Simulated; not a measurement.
The same redistribution along the group F, Cl, Br.

Isolated molecules relaxed with PBE0-D4/def2-TZVP; ΔE leaves out vibrations. CCSD(T)/CBS adds triple-zeta CCSD(T) − MP2 to the extrapolated MP2 energy (def2 sets, frozen cores). Functionals use def2-TZVPP. For Br, Ga, Mg outer-core shells are correlated without core-valence functions, which leaves a few kJ/mol of doubt a bond. Scalar relativity is left out up to krypton. Each species was taken in one conformer, which may not be the lowest.

| reaction | CCSD(T)/CBS(def2) (kJ/mol) |
| --- | --- |
| `C[CH2][Mg][F]` + `[OH][Ga]([OH])[OH]` → `C[CH2][Mg][OH]` + `[OH][Ga]([OH])[F]` | 40 |
| `C[CH2][Mg][Cl]` + `[OH][Ga]([OH])[OH]` → `C[CH2][Mg][OH]` + `[OH][Ga]([OH])[Cl]` | ? |
| `C[CH2][Mg][Br]` + `[OH][Ga]([OH])[OH]` → `C[CH2][Mg][OH]` + `[OH][Ga]([OH])[Br]` | 23 |

Fill in the missing values. (Best estimate.)

The calculation gave: `C[CH2][Mg][Cl]` + `[OH][Ga]([OH])[OH]` → `C[CH2][Mg][OH]` + `[OH][Ga]([OH])[Cl]`: +25.3 kJ/mol.

Largest T1 diagnostic: 0.014, for `[OH][Ga]([OH])[F]`.

Wall times of runs on species here (6 to 10 atoms): PBE0-D4/def2-TZVPP single point (8 runs), 0.9 to 5.5 s each; PBE0-D4/def2-TZVP vibrational analysis (8 runs), 27 s to 1.8 min each. They ran on 2 to 4 threads of various AMD EPYC, Arm Neoverse and Intel Xeon processors (where recorded). Some hosts were shared, and the program was a development build.
